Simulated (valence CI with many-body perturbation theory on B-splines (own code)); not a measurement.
Values are calculated unless marked as measured or tabulated.
Fr5+: magnetic and hyperfine properties of the levels

Level of theory: relativistic CI+MBPT: four valence electrons over a frozen Dirac-Fock core [Xe] 4f14 5d10, a basis of 11 s, 11 p, 9 d, 7 f, 5 g, 2 h, 1 i functions for each j, with the one-electron correlation potential Σ1, the two-electron term Σ2, the three-electron term Σ3, Breit, model QED; selected CI, second order for the rest, scaled by the run's own slope (own B-spline code, finite nucleus).

Against measured spectra of neutral and singly charged lanthanides and actinides this method errs by a few hundred cm⁻¹ within a configuration and by up to about 5,000 between configurations. No measured spectrum was set against this ion. As an estimate, levels hold to about 250 cm⁻¹ or 0.2 % of their energy and the worst to 1 %, as in measured heavy ions of charge 2 to 7; those with d or f electrons hold less well. Core correlation moves these levels by up to 16000 cm⁻¹, and in measured spectra 5 to 20 % of such shifts remained as error; rates that hang on mixing are uncertain with them. The list stops below the first excitations out of the core.

A/g_I is the dipole constant over the nuclear g factor μ/I (μ in nuclear magnetons, uniformly magnetised nucleus), B/Q the quadrupole constant per barn. Both hold the static response of the core; the bare values leave it out. Large factors of s and p1/2 electrons are usually good to 5 to 10 %; those of open d and f shells near neutrality can be off by tens of per cent, and small factors of p3/2, d and f electrons come from cancelling terms and can be off by a factor of two or in sign, in half-filled shells by more. B is blank for J = 1/2, where it vanishes, and for nearly pure S terms. Energies count from the lowest level. Levels with J = 0 are left out.

Levels are named by their leading jj configuration (3d3/2^4 stands for four electrons in 3d with j = 3/2), which in mixed levels can hold well under half, so a name can repeat and another be missing. Letters in brackets count levels of one name in rising energy.

```
                     Level  E (eV)      g  A/g_I (MHz)  A/g_I bare  B/Q (MHz/b)  B/Q bare
    (6s^2 6p1/2 6p3/2) J=1   5.339  1.501        -6450       -6370         3190      2760
    (6s^2 6p1/2 6p3/2) J=2   6.066  1.210        10700        9720         3870      3320
        (6s^2 6p3/2^2) J=2  12.043  1.291         2470        2060         2330      2060
    (6s 6p1/2^2 6p3/2) J=2  19.109  1.708        35300       32100         3480      2960
    (6s 6p1/2^2 6p3/2) J=1  21.436  0.908       -27300      -25300         5220      4550
(6s 6p1/2 6p3/2^2) J=2 [a]  23.884  1.452        19400       17700         3760      3240
    (6s^2 6p1/2 6d3/2) J=2  24.351  0.809         9430        8670          177     -80.0
    (5f5/2 6s^2 6p1/2) J=3  24.441  0.833         6060        5760          321     -1.54
    (6s 6p1/2 6p3/2^2) J=3  25.086  1.280        21900       20100        -2260     -2100
    (5f7/2 6s^2 6p1/2) J=3  25.173  1.169        -4080       -3590         -565      -845
    (5f7/2 6s^2 6p1/2) J=4  25.412  1.101         4520        4310        -1070     -1330
    (5f5/2 6s^2 6p1/2) J=2  25.497  0.835        -5510       -4880         -663      -790
    (6s^2 6p1/2 6d3/2) J=1  26.403  0.957        -9120       -8660         -396      -418
    (6s^2 6p1/2 6d5/2) J=2  26.830  1.171        -4220       -3950         1460      1120
    (6s^2 6p1/2 6d5/2) J=3  26.846  1.163        14000       12900         2830      2300
(6s 6p1/2 6p3/2^2) J=1 [a]  27.781  1.219        29000       26800        -5350     -4660
(6s 6p1/2 6p3/2^2) J=2 [b]  28.364  1.176         4910        4370         -353      -396
       (6s^2 6p1/2 7s) J=1  28.604  1.357        16400       15100          413       326
(6s 6p1/2 6p3/2^2) J=1 [b]  29.353  1.406        30200       27900          380       306
    (5f5/2 6s^2 6p3/2) J=3  30.551  0.957          575         534         -776      -852
    (5f7/2 6s^2 6p3/2) J=4  30.878  1.170          728         758         1570      1140
    (5f7/2 6s^2 6p3/2) J=5  31.034  1.200          864         828         7280      5900
    (6s^2 6p3/2 6d5/2) J=2  31.259  1.306        13700       12500        -4960     -4360
    (5f7/2 6s^2 6p3/2) J=3  31.336  1.206          243         379        -3220     -2940
    (5f5/2 6s^2 6p3/2) J=2  31.411  0.984         85.8         186        -3020     -2650
    (6s^2 6p3/2 6d5/2) J=4  31.639  1.250          883         698         7540      6190
    (5f5/2 6s^2 6p3/2) J=1  31.777  0.499        -1740       -1140          847       655
    (6s^2 6p3/2 6d3/2) J=2  32.128  1.078        -44.4        -256         -932      -831
    (6s^2 6p3/2 6d3/2) J=3  32.162  1.182         2820        2400         3500      2900
    (6s^2 6p3/2 6d3/2) J=1  32.260  1.130         3620        3060        -2330     -1940
    (5f5/2 6s^2 6p3/2) J=4  32.415  1.029          895         841         5340      4330
    (5f7/2 6s^2 6p3/2) J=2  32.832  1.013         -797        -418         2400      1860
    (6s^2 6p3/2 6d5/2) J=1  33.822  1.236        -6530       -6120          316       213
    (6s^2 6p1/2 7p1/2) J=1  33.857  0.671        25100       23400        -71.9     -63.4
    (6s^2 6p3/2 6d5/2) J=3  34.012  1.126         1810        1600         2890      2310
```

Timing: the run behind this took 8.2 min on one thread of Intel Xeon at 2.3 GHz. The host was shared with other jobs.
